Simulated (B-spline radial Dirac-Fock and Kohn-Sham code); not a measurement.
## Elastic scattering of 2.87 keV electrons by the Bk atom

Level of theory: relativistic (Dirac) partial waves in the static field of the Dirac-Fock atom with Furness-McCarthy exchange, without polarisation or absorption potentials; a radial B-spline solver.

```tsv
θ (°)	dσ/dΩ (Å²/sr)	Sherman function
0	120	0.000
10	2.90	0.001
20	0.417	0.010
30	0.141	-0.023
40	0.0650	-0.055
50	0.0396	0.030
60	0.0260	0.151
70	0.0153	0.144
80	0.00903	-0.152
90	0.00967	-0.331
100	0.0151	-0.126
110	0.0182	0.059
120	0.0130	0.232
130	0.00332	0.622
140	0.00305	-0.461
150	0.0253	-0.204
160	0.0685	-0.097
170	0.112	-0.041
180	0.131	0.000
```

The total elastic cross section is 2.22 Å², the first transport cross section 0.287 Å² and the second, weighted with (3/2) sin²θ, 0.298 Å². The mean deflection is ⟨1 − cos θ⟩ = 0.129, and 5.5 % of the collisions scatter beyond 90°.

On this grid of angles the cross section has minima near 80°, 140°.

Values without a named source are computed, but for edge energies of neutral atoms, which are taken from tables.
